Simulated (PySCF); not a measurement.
A GIAO shielding run with PySCF (density fitting, non-relativistic, gas phase) on `C=CC1=CC[P@H](=S)C1`, C6H9PS:

```
$ OMP_NUM_THREADS=1 python probes_run.py task.json out

{"job": {"kind": "nmr", "xc": "PBE0", "basis": "pcSseg-1"}, "charge": 0, "multiplicity": 1}
C      2.783286     0.622080    -0.178050
C      1.767866     0.585098     0.678482
C      0.424921     0.136586     0.371391
C     -0.537272     0.007341     1.292260
C     -1.864783    -0.512145     0.843392
P     -1.810823    -0.263050    -0.985580
S     -2.799874    -1.432713    -2.156650
C      0.032606    -0.245873    -1.032989
H      2.687023     0.313694    -1.205204
H      3.759365     0.957883     0.126450
H      1.919550     0.893771     1.704812
H     -0.384803     0.237879     2.335215
H     -2.712056    -0.006034     1.312073
H     -1.966706    -1.586404     1.042811
H     -2.100188     1.105870    -1.081087
H      0.409752     0.449026    -1.786230
H      0.385138    -1.250979    -1.291005
```

Hardware: 1 thread of an Intel Xeon Platinum 8259CL, shared host. The job also computes population analyses, field gradients, ring-centre shieldings.

Q: How large is the calculation?

A: 76 electrons, 195 basis functions and 1054 auxiliary functions.

Q: How long does it take, and how much memory does it need?

A: 68 s of wall time, with 14 SCF cycles and 5 response iterations; peak memory 0.86 GiB. Times on a shared host scatter by some tens of per cent.
